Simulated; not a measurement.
Isolated molecules relaxed with PBE0-D4/def2-TZVP; ΔE leaves out vibrations. CCSD(T)/CBS is the MP2 limit (def2-TZVPP, def2-QZVPP) plus CCSD(T) − MP2 in def2-TZVPP, frozen cores. This one scheme is used for every species. Functionals use def2-TZVPP. B3LYP here is the variant with VWN-RPA as its local correlation; programs differ in this. HSE06 is defined as in plane-wave codes. One conformer a species, not always the lowest.

Consider the ligand exchange at the Si–C bond: `C[SiH2]C(F)(F)Cl` + NH₃ → `C[SiH2]N` + `FC(F)Cl`.

| level | ΔE (kJ/mol) | difference from CCSD(T)/CBS |
| --- | --- | --- |
| LDA (SPW92) | -56.7 | 4.8 |
| PBE-D4 | -52.3 | 9.2 |
| r2SCAN-D4 | -59.2 | 2.3 |
| B97M-V | -64.5 | -3.0 |
| PBE0-D4 | -60.5 | 1.0 |
| B3LYP-D4 | -60.6 | 0.9 |
| r2SCANh-D4 | -61.7 | -0.2 |
| r2SCAN0-D4 | -65.3 | -3.8 |
| HSE06-D4 | -60.5 | 1.0 |
| BHLYP-D4 | -68.7 | -7.2 |
| CAM-B3LYP-D4 | -65.2 | -3.7 |
| ωB97X-V | -61.6 | -0.1 |
| ωB97M-V | -61.0 | 0.5 |
| B2PLYP | -67.2 | -5.7 |
| PBE-QIDH | -68.5 | -7.0 |
| PBE | -56.4 | 5.1 |
| revPBE | -57.3 | 4.2 |
| BLYP | -61.3 | 0.2 |
| r2SCAN | -60.4 | 1.1 |
| PBE0 | -64.2 | -2.7 |
| r2SCAN0 | -66.8 | -5.3 |
| HSE06 | -64.1 | -2.6 |
| BHLYP | -74.9 | -13.4 |
| CAM-B3LYP | -69.3 | -7.8 |
| LC-ωPBE | -66.9 | -5.4 |
| RPA@PBE/def2-TZVPP | -60.5 | 1.0 |
| HF/def2-SVP | -80.6 | -19.1 |
| MP2/def2-SVP | -64.4 | -2.9 |
| CCSD/def2-SVP | -63.5 | -2.0 |
| CCSD(T)/def2-SVP | -60.1 | 1.4 |
| HF/def2-TZVPP | -85.4 | -23.9 |
| MP2/def2-TZVPP | -67.2 | -5.7 |
| SCS-MP2/def2-TZVPP | -69.1 | -7.6 |
| CCSD(T)/def2-TZVPP | -64.1 | -2.6 |
| HF/def2-QZVPP | -86.2 | -24.7 |
| MP2/def2-QZVPP | -66.0 | -4.5 |
| SCS-MP2/def2-QZVPP | -68.1 | -6.6 |
| HF/CBS(def2) | -86.3 | -24.8 |
| MP2/CBS(def2) | -64.6 | -3.1 |
| CCSD/CBS(def2) | -65.4 | -3.9 |
| CCSD(T)/CBS | -61.5 | 0 |

Largest T1 diagnostic among the species: 0.012.

From PBE to PBE0 (25 % exact exchange), in def2-TZVPP and without D4, ΔE moves by −7.8 kJ/mol. The D4 term adds +6.5 kJ/mol with B3LYP and +3.7 kJ/mol with PBE0; it sums over pairs of atoms, weighted by their polarisabilities, and B3LYP, whose exchange is more repulsive, gets the larger term. In def2-TZVPP, CCSD(T) changes the Hartree–Fock value by +21.3 kJ/mol (the triples alone add +4.0 kJ/mol) and MP2 changes it by +18.1 kJ/mol.

CCSD(T)/CBS has its own doubt, a few kJ/mol and more with outer-core shells, so smaller differences from it don't rank the levels.

Wall-clock times of runs on species here (4 to 11 atoms): CCSD(T)/def2-SVP single point (4 runs), 0.51 to 8 s each on 2 to 4 threads; PBE-D4/def2-TZVPP single point (4 runs), 1.1 to 2.9 s each on 2 to 4 threads; B3LYP-D4/def2-TZVPP single point (4 runs), 0.83 to 6 s each on 2 to 4 threads; wB97X-V/def2-TZVPP single point (4 runs), 1.9 to 8.5 s each on 2 to 4 threads; CCSD(T)/def2-QZVPP single point, 10 s on 2 threads; PBE0-D4/def2-TZVP vibrational analysis (4 runs), 7.5 s to 3.2 min each on 2 to 4 threads. They ran on AMD EPYC 7B13 or AMD EPYC 7R13 (where recorded). Some hosts were shared, so the times are rough. The program was a development build.
